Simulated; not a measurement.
Input:

Input:
```yaml
crystal:
  periodic: [false, false, false]
  atoms:
    - {symbol: In, position_ang: [-0.00000000, -0.00000000, -1.45502438]}
    - {symbol: I, position_ang: [0.00000000, 0.00000000, 1.34521122]}
basis:
  gaussian:
    orbitals: def2-TZVP
hamiltonian:
  xc: {name: PBE}
magnetization: {spin_polarized: true, initial_magnetization: 2}
relax: {f_tol: 0.003, max_steps: 100}
```

### Question
What final total energy does it print?

### Answer
-487.80584 Eh (PBE/def2-TZVP). The basis has 100 functions.

This is an excited triplet: at this geometry the singlet lies 2.95 eV lower at CCSD(T)/CBS(def2-TZVPPD,def2-QZVPPD).
